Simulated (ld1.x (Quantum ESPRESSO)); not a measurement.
# Building the PAW potential for cerium (Ce) (LDA (PZ), scalar-relativistic).

```json
{
 "Element": "Ce",
 "Generator": "ld1.x (Quantum ESPRESSO) 7.5",
 "Type": "PAW",
 "Functional": "LDA (PZ)",
 "Relativity": "scalar-relativistic",
 "Frozen core": "[Kr] 4d10 4f1",
 "Valence charge": "11",
 "Reference configuration": "5s2 5p6 5d1 6s1.5 6p0 (charge +0.5)",
 "Partial waves": "5s (bound): rcut 2.20, rcutus 2.55 bohr; 6s (bound): rcut 2.20, rcutus 2.55 bohr; 5p (bound): rcut 2.25, rcutus 2.65 bohr; 6p (bound, empty): rcut 2.25, rcutus 2.65 bohr; 5d (bound): rcut 2.40, rcutus 3.25 bohr; 5d channel at -0.1 Ry: rcut 2.40, rcutus 3.25 bohr",
 "Local potential": "all-electron potential smoothed inside 2.85 bohr (lloc = -1)",
 "Core correction": "a·sin(br)/r model core, default radius (core density twice the valence density)",
 "Augmentation charge": "PSQ, inside the norm-conserving radii"
}
```

(1) Does the generator finish with these settings?

Answers

(1) No. ld1.x (Quantum ESPRESSO) 7.5 stopped with "new_paw_hamiltonian: negative rho": the spherical valence density built from the smooth waves and the augmentation charge turned negative at some radius.

Timing: the calculation behind this lasted 0.19 s of wall time on one thread (processor not recorded).
